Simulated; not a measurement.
Relaxation of [Fe(1,2-C2B9H11)2]2- (C₄H₂₂B₁₈Fe²⁻) with RKS r2SCAN-D4/def2-SVP.

```sh
$ dft run in.yaml --threads 2 --pin off --events-out ev --progress --plain --max-ram 22528MiB --backend cuda --devices 0, --max-vram 18GiB
```

```yaml
crystal:
  periodic: [false, false, false]
  atoms:
    - {symbol: B, position_ang: [1.528180, 0.152540, 1.491950]}
    - {symbol: B, position_ang: [-0.022650, 0.038440, 4.105570]}
    - {symbol: B, position_ang: [1.091630, 1.067600, 3.078420]}
    - {symbol: B, position_ang: [-0.694020, 1.327490, 3.062540]}
    - {symbol: B, position_ang: [-0.214840, -1.543770, 3.124430]}
    - {symbol: B, position_ang: [-1.503060, -0.285490, 3.076970]}
    - {symbol: B, position_ang: [0.751950, -1.442470, 1.464600]}
    - {symbol: B, position_ang: [-1.000560, -1.166310, 1.490450]}
    - {symbol: B, position_ang: [1.386080, -0.708630, 3.125610]}
    - {symbol: B, position_ang: [1.000170, 1.166870, -1.490350]}
    - {symbol: B, position_ang: [0.022490, -0.038490, -4.105570]}
    - {symbol: B, position_ang: [1.503010, 0.286220, -3.077030]}
    - {symbol: B, position_ang: [0.695020, -1.327080, -3.062600]}
    - {symbol: B, position_ang: [-1.386470, 0.707930, -3.125600]}
    - {symbol: B, position_ang: [-1.090960, -1.068170, -3.078390]}
    - {symbol: B, position_ang: [-0.752270, 1.442340, -1.464550]}
    - {symbol: B, position_ang: [-1.527960, -0.152930, -1.491910]}
    - {symbol: B, position_ang: [0.214190, 1.543760, -3.124530]}
    - {symbol: C, position_ang: [-1.145990, 0.494470, 1.628510]}
    - {symbol: C, position_ang: [0.248590, 1.221140, 1.629220]}
    - {symbol: C, position_ang: [-0.248290, -1.221570, -1.629340]}
    - {symbol: C, position_ang: [1.145760, -0.493900, -1.628490]}
    - {symbol: Fe, position_ang: [-0.000050, -0.000080, 0.000030]}
    - {symbol: H, position_ang: [-1.998260, 1.059900, 1.181470]}
    - {symbol: H, position_ang: [2.663630, 0.537880, 1.101800]}
    - {symbol: H, position_ang: [-0.040340, 0.070970, 5.325610]}
    - {symbol: H, position_ang: [1.820730, 1.986440, 3.457870]}
    - {symbol: H, position_ang: [-1.251630, 2.397600, 3.292130]}
    - {symbol: H, position_ang: [-0.391000, -2.637840, 3.707950]}
    - {symbol: H, position_ang: [0.272810, 2.243730, 1.182520]}
    - {symbol: H, position_ang: [-2.674470, -0.358340, 3.455380]}
    - {symbol: H, position_ang: [1.323090, -2.536630, 1.126640]}
    - {symbol: H, position_ang: [-1.965870, -1.876590, 1.099160]}
    - {symbol: H, position_ang: [2.383450, -1.189850, 3.710260]}
    - {symbol: H, position_ang: [-0.271980, -2.244110, -1.182330]}
    - {symbol: H, position_ang: [1.965190, 1.877450, -1.099290]}
    - {symbol: H, position_ang: [0.040230, -0.070990, -5.325630]}
    - {symbol: H, position_ang: [2.674390, 0.359860, -3.455310]}
    - {symbol: H, position_ang: [1.253010, -2.397010, -3.292070]}
    - {symbol: H, position_ang: [-2.384180, 1.188730, -3.710070]}
    - {symbol: H, position_ang: [1.998030, -1.058910, -1.181120]}
    - {symbol: H, position_ang: [-1.819770, -1.987420, -3.457950]}
    - {symbol: H, position_ang: [-1.323730, 2.536160, -1.127050]}
    - {symbol: H, position_ang: [-2.663070, -0.538880, -1.101870]}
    - {symbol: H, position_ang: [0.389790, 2.637930, -3.708080]}
basis:
  gaussian: {orbitals: def2-SVP, fitting: {mean_field: def2-universal-jkfit}}
total_charge: -2
hamiltonian: {xc: r2scan, dispersion: d4}
scf: {lower_state_search: "off"}
output: {orbitals: {seedname: orbitals}}
relax: {f_tol: 0.03, max_steps: 70}
```

Run time 29 s (2 threads of AMD EPYC 7R13 on a shared host and a share (18 GiB) of an NVIDIA H100 80GB HBM3), peak host memory 0.95 GiB.

Positions (Å) and forces (eV/Å) at steps 1, 2, 3, 4, 5 of 5:

```xyz
45
step=1 energy=-51052.4311 eV
B     1.528    0.153    1.492    0.757    0.240    0.466
B    -0.023    0.038    4.106    0.318   -0.603   -1.273
B     1.092    1.068    3.078   -0.096   -0.563    0.114
B    -0.694    1.327    3.063    0.180   -0.347    0.288
B    -0.215   -1.544    3.124    0.177   -0.056   -0.073
B    -1.503   -0.285    3.077    0.508   -0.249    0.116
B     0.752   -1.442    1.465    0.333   -0.644    0.980
B    -1.001   -1.166    1.490   -0.635   -0.487    0.465
B     1.386   -0.709    3.126   -0.055   -0.176   -0.075
B     1.000    1.167   -1.490    0.631    0.483   -0.468
B     0.022   -0.038   -4.106   -0.315    0.603    1.272
B     1.503    0.286   -3.077   -0.511    0.249   -0.114
B     0.695   -1.327   -3.063   -0.186    0.345   -0.287
B    -1.386    0.708   -3.126    0.057    0.178    0.076
B    -1.091   -1.068   -3.078    0.091    0.560   -0.116
B    -0.752    1.442   -1.465   -0.334    0.640   -0.982
B    -1.528   -0.153   -1.492   -0.758   -0.244   -0.467
B     0.214    1.544   -3.125   -0.178    0.058    0.073
C    -1.146    0.494    1.629   -1.726    1.018   -1.052
C     0.249    1.221    1.629    0.154    2.017   -1.053
C    -0.248   -1.222   -1.629   -0.149   -2.010    1.055
C     1.146   -0.494   -1.628    1.733   -1.020    1.053
Fe    0.000    0.000    0.000   -0.001    0.002    0.000
H    -1.998    1.060    1.181    0.561   -0.377    0.252
H     2.664    0.538    1.102   -0.939   -0.316    0.230
H    -0.040    0.071    5.326   -0.007    0.014   -0.248
H     1.821    1.986    3.458   -0.342   -0.396   -0.153
H    -1.252    2.398    3.292    0.243   -0.468    0.012
H    -0.391   -2.638    3.708    0.082    0.673   -0.373
H     0.273    2.244    1.183   -0.011   -0.673    0.252
H    -2.674   -0.358    3.455    0.527    0.055   -0.154
H     1.323   -2.537    1.127   -0.519    0.992    0.214
H    -1.966   -1.877    1.099    0.794    0.586    0.230
H     2.383   -1.190    3.710   -0.596    0.315   -0.374
H    -0.272   -2.244   -1.182    0.010    0.675   -0.254
H     1.965    1.877   -1.099   -0.792   -0.585   -0.229
H     0.040   -0.071   -5.326    0.007   -0.014    0.248
H     2.674    0.360   -3.455   -0.526   -0.056    0.154
H     1.253   -2.397   -3.292   -0.242    0.468   -0.012
H    -2.384    1.189   -3.710    0.597   -0.315    0.373
H     1.998   -1.059   -1.181   -0.558    0.375   -0.252
H    -1.820   -1.987   -3.458    0.343    0.398    0.154
H    -1.324    2.536   -1.127    0.517   -0.989   -0.212
H    -2.663   -0.539   -1.102    0.936    0.316   -0.230
H     0.390    2.638   -3.708   -0.081   -0.673    0.374
45
step=2 energy=-51053.4957 eV
B     1.505    0.183    1.473    0.275    0.088    0.299
B    -0.006    0.007    4.013    0.182   -0.345   -0.598
B     1.073    1.057    3.024   -0.091   -0.296    0.018
B    -0.690    1.320    3.025    0.148   -0.286    0.079
B    -0.212   -1.541    3.069    0.131    0.330   -0.361
B    -1.483   -0.277    3.023    0.293   -0.097    0.019
B     0.738   -1.416    1.472    0.090   -0.175    0.616
B    -1.013   -1.130    1.472   -0.230   -0.174    0.300
B     1.382   -0.709    3.071   -0.345    0.081   -0.362
B     1.013    1.131   -1.471    0.230    0.174   -0.301
B     0.006   -0.007   -4.013   -0.180    0.345    0.598
B     1.483    0.278   -3.023   -0.293    0.097   -0.018
B     0.691   -1.320   -3.025   -0.152    0.285   -0.079
B    -1.383    0.708   -3.071    0.346   -0.080    0.362
B    -1.073   -1.057   -3.024    0.089    0.296   -0.020
B    -0.738    1.415   -1.472   -0.091    0.174   -0.617
B    -1.505   -0.184   -1.473   -0.274   -0.090   -0.300
B     0.212    1.541   -3.070   -0.131   -0.329    0.362
C    -1.185    0.547    1.569   -0.594    0.300   -0.454
C     0.228    1.284    1.570    0.095    0.662   -0.452
C    -0.227   -1.284   -1.570   -0.093   -0.661    0.454
C     1.185   -0.547   -1.569    0.596   -0.299    0.453
Fe    0.000    0.000    0.000    0.000    0.000   -0.001
H    -2.031    1.098    1.135    0.137   -0.138    0.116
H     2.600    0.546    1.063   -0.248   -0.128    0.062
H    -0.021    0.034    5.226   -0.039    0.074   -0.029
H     1.787    1.954    3.424   -0.090   -0.103   -0.001
H    -1.234    2.363    3.322    0.084   -0.162    0.039
H    -0.395   -2.613    3.632   -0.007    0.218   -0.102
H     0.260    2.293    1.136    0.035   -0.192    0.116
H    -2.629   -0.349    3.421    0.138    0.016   -0.002
H     1.283   -2.460    1.103   -0.149    0.286    0.011
H    -1.936   -1.820    1.061    0.247    0.130    0.061
H     2.366   -1.173    3.634   -0.174    0.130   -0.102
H    -0.259   -2.294   -1.136   -0.035    0.192   -0.116
H     1.935    1.821   -1.060   -0.246   -0.129   -0.061
H     0.021   -0.034   -5.226    0.038   -0.074    0.029
H     2.629    0.351   -3.421   -0.137   -0.016    0.001
H     1.236   -2.363   -3.322   -0.084    0.162   -0.039
H    -2.366    1.172   -3.634    0.174   -0.130    0.102
H     2.031   -1.097   -1.135   -0.137    0.138   -0.116
H    -1.787   -1.955   -3.424    0.091    0.103    0.002
H    -1.284    2.460   -1.103    0.149   -0.285   -0.010
H    -2.599   -0.547   -1.063    0.247    0.128   -0.061
H     0.394    2.613   -3.632    0.007   -0.218    0.102
45
step=3 energy=-51053.6077 eV
B     1.501    0.222    1.393   -0.061    0.037    0.151
B     0.007   -0.007    3.877    0.065   -0.110   -0.009
B     1.059    1.061    2.921   -0.056   -0.111    0.013
B    -0.688    1.320    2.934    0.066   -0.131   -0.062
B    -0.213   -1.510    2.924    0.017   -0.032    0.196
B    -1.477   -0.261    2.932    0.137   -0.018   -0.003
B     0.712   -1.372    1.378    0.053   -0.130    0.477
B    -1.049   -1.108    1.404   -0.005    0.077    0.107
B     1.360   -0.688    2.917    0.025   -0.038    0.211
B     1.040    1.111   -1.397   -0.027   -0.062   -0.126
B     0.006    0.004   -3.877   -0.046    0.101    0.006
B     1.480    0.260   -2.916   -0.115    0.018   -0.023
B     0.693   -1.320   -2.922   -0.063    0.116    0.053
B    -1.357    0.687   -2.935   -0.001    0.025   -0.176
B    -1.054   -1.064   -2.929    0.059    0.118   -0.006
B    -0.721    1.376   -1.391   -0.081    0.127   -0.422
B    -1.511   -0.221   -1.410    0.063   -0.025   -0.084
B     0.218    1.509   -2.926   -0.019    0.025   -0.190
C    -1.245    0.592    1.480   -0.080    0.034   -0.063
C     0.221    1.356    1.474   -0.010    0.055   -0.035
C    -0.228   -1.355   -1.472   -0.035   -0.030    0.026
C     1.238   -0.589   -1.464    0.005    0.004   -0.003
Fe   -0.010    0.003    0.000    0.053   -0.005   -0.007
H    -2.154    1.106    1.126    0.440   -0.017   -0.089
H     2.595    0.526    0.975   -0.009    0.037   -0.018
H    -0.012    0.037    5.091    0.012   -0.015   -0.022
H     1.769    1.931    3.361    0.025    0.071    0.049
H    -1.218    2.342    3.287   -0.024    0.042    0.095
H    -0.401   -2.569    3.486   -0.007   -0.027    0.029
H     0.318    2.395    1.116   -0.244   -0.359   -0.083
H    -2.595   -0.344    3.380   -0.050    0.024    0.034
H     1.236   -2.374    0.929    0.047   -0.105    0.059
H    -1.926   -1.830    0.990   -0.032    0.026   -0.024
H     2.340   -1.136    3.474    0.035   -0.017    0.036
H    -0.327   -2.391   -1.110    0.233    0.353    0.079
H     1.916    1.834   -0.979    0.013   -0.023    0.020
H     0.036   -0.044   -5.090   -0.002    0.012    0.020
H     2.601    0.340   -3.352    0.080   -0.016   -0.053
H     1.229   -2.341   -3.264    0.033   -0.066   -0.111
H    -2.332    1.134   -3.505   -0.013    0.004   -0.020
H     2.142   -1.100   -1.097   -0.417   -0.001    0.071
H    -1.757   -1.937   -3.376   -0.016   -0.059   -0.039
H    -1.245    2.381   -0.947   -0.057    0.095   -0.062
H    -2.606   -0.530   -0.999    0.006   -0.027    0.025
H     0.414    2.565   -3.490    0.004    0.024   -0.027
45
step=4 energy=-51053.7644 eV
B     1.502    0.204    1.443    0.020    0.026    0.016
B     0.010   -0.018    3.928   -0.018    0.025   -0.025
B     1.061    1.049    2.967    0.051    0.043    0.024
B    -0.680    1.302    2.974   -0.036    0.072    0.005
B    -0.211   -1.520    2.991   -0.020   -0.036   -0.006
B    -1.468   -0.271    2.970   -0.070   -0.017    0.023
B     0.724   -1.394    1.454    0.071   -0.130    0.067
B    -1.032   -1.117    1.445   -0.027    0.005    0.017
B     1.366   -0.698    2.989    0.034   -0.007   -0.007
B     1.026    1.119   -1.442    0.034   -0.005   -0.017
B    -0.002    0.015   -3.928    0.006   -0.021    0.024
B     1.471    0.271   -2.964    0.060    0.017   -0.017
B     0.683   -1.303   -2.969    0.037   -0.069   -0.007
B    -1.363    0.696   -2.996   -0.048    0.012    0.001
B    -1.058   -1.050   -2.970   -0.051   -0.044   -0.016
B    -0.730    1.395   -1.458   -0.060    0.120   -0.072
B    -1.507   -0.204   -1.447   -0.007   -0.031   -0.019
B     0.213    1.519   -2.992    0.012    0.042    0.002
C    -1.216    0.574    1.509   -0.036    0.042   -0.026
C     0.221    1.323    1.508   -0.015    0.057   -0.027
C    -0.225   -1.322   -1.507    0.012   -0.054    0.026
C     1.212   -0.572   -1.505    0.039   -0.043    0.028
Fe   -0.004    0.001    0.000    0.006   -0.001   -0.003
H    -2.078    1.115    1.105    0.068   -0.033    0.032
H     2.591    0.527    1.023   -0.014   -0.012   -0.016
H    -0.014    0.033    5.140   -0.011    0.015   -0.010
H     1.762    1.933    3.406   -0.009   -0.019    0.000
H    -1.212    2.323    3.337    0.004   -0.008    0.005
H    -0.408   -2.575    3.559    0.005   -0.002   -0.013
H     0.270    2.339    1.104   -0.010   -0.068    0.027
H    -2.593   -0.339    3.412    0.017   -0.005    0.001
H     1.256   -2.415    1.046   -0.015    0.030   -0.027
H    -1.921   -1.824    1.026    0.021    0.004   -0.011
H     2.346   -1.139    3.555   -0.004   -0.006   -0.014
H    -0.275   -2.337   -1.102    0.016    0.064   -0.025
H     1.912    1.829   -1.021   -0.015   -0.005    0.015
H     0.029   -0.038   -5.140    0.004   -0.013    0.010
H     2.598    0.339   -3.401   -0.020    0.004    0.001
H     1.217   -2.324   -3.328   -0.006    0.012   -0.004
H    -2.340    1.135   -3.567   -0.002    0.009    0.012
H     2.072   -1.111   -1.097   -0.055    0.022   -0.020
H    -1.756   -1.935   -3.412    0.006    0.017    0.000
H    -1.264    2.416   -1.053    0.016   -0.029    0.024
H    -2.596   -0.527   -1.030    0.015    0.013    0.009
H     0.413    2.573   -3.560   -0.008    0.004    0.013
45
step=5 energy=-51053.7675 eV
B     1.502    0.204    1.444   -0.001    0.000    0.008
B     0.007   -0.014    3.926    0.004   -0.007    0.013
B     1.063    1.051    2.969    0.000   -0.011   -0.007
B    -0.682    1.306    2.975    0.008   -0.016   -0.008
B    -0.212   -1.522    2.992   -0.002    0.005   -0.009
B    -1.472   -0.270    2.971    0.009   -0.005   -0.011
B     0.728   -1.400    1.458   -0.006    0.013    0.025
B    -1.030   -1.117    1.446   -0.001    0.002    0.004
B     1.367   -0.698    2.991   -0.001    0.003   -0.007
B     1.026    1.119   -1.444    0.000   -0.001   -0.006
B    -0.002    0.013   -3.926   -0.004    0.007   -0.013
B     1.473    0.271   -2.966   -0.008    0.006    0.003
B     0.685   -1.306   -2.971   -0.009    0.016    0.003
B    -1.366    0.697   -2.996    0.006   -0.006    0.014
B    -1.060   -1.053   -2.971    0.001    0.009    0.007
B    -0.732    1.400   -1.462    0.006   -0.010   -0.020
B    -1.505   -0.204   -1.448    0.001   -0.002   -0.002
B     0.213    1.521   -2.993    0.002   -0.007    0.011
C    -1.215    0.574    1.510    0.004    0.001   -0.011
C     0.221    1.323    1.509   -0.004   -0.003   -0.009
C    -0.223   -1.322   -1.509    0.002    0.004    0.009
C     1.212   -0.573   -1.506   -0.005    0.001    0.008
Fe   -0.003    0.001    0.000   -0.003    0.000   -0.002
H    -2.072    1.116    1.104   -0.010    0.002   -0.004
H     2.589    0.524    1.016    0.000   -0.002    0.001
H    -0.022    0.043    5.137    0.001   -0.002    0.006
H     1.764    1.933    3.410   -0.002   -0.003    0.002
H    -1.214    2.326    3.339    0.002   -0.005   -0.001
H    -0.409   -2.579    3.557   -0.001    0.003    0.005
H     0.267    2.336    1.103    0.004    0.009   -0.004
H    -2.595   -0.340    3.413    0.004    0.000    0.000
H     1.258   -2.416    1.038   -0.004    0.008    0.002
H    -1.915   -1.824    1.020    0.001   -0.001   -0.002
H     2.348   -1.142    3.554   -0.001    0.002    0.007
H    -0.270   -2.335   -1.101   -0.004   -0.009    0.003
H     1.909    1.828   -1.016   -0.001    0.002    0.000
H     0.030   -0.045   -5.137    0.000    0.001   -0.006
H     2.598    0.341   -3.404   -0.004    0.000   -0.003
H     1.219   -2.327   -3.332   -0.003    0.005    0.000
H    -2.345    1.139   -3.564    0.002   -0.003   -0.004
H     2.069   -1.113   -1.097    0.010   -0.001    0.002
H    -1.759   -1.935   -3.413    0.002    0.003   -0.001
H    -1.264    2.417   -1.045    0.004   -0.008    0.001
H    -2.592   -0.524   -1.024   -0.001    0.002    0.003
H     0.410    2.578   -3.558    0.002   -0.003   -0.005
```

Single mean-field runs in def2-SVP are fitted with def2-universal-jkfit. A multiply charged anion in the gas phase is held together partly by the finite basis. The restricted singlet is unstable towards broken spin symmetry in Hartree–Fock (as tested in another run); at r2SCAN-D4/def2-SVP this wasn't settled. The highest occupied level of the charge -2 singlet lies above zero (up to 2.02 eV). The electron is either unbound and held by the finite basis, or the level is raised by self-interaction error. Another isomer (singlet) lies 1.17 eV lower at PBE0-D4/def2-TZVP; other spin states weren't run for this one.
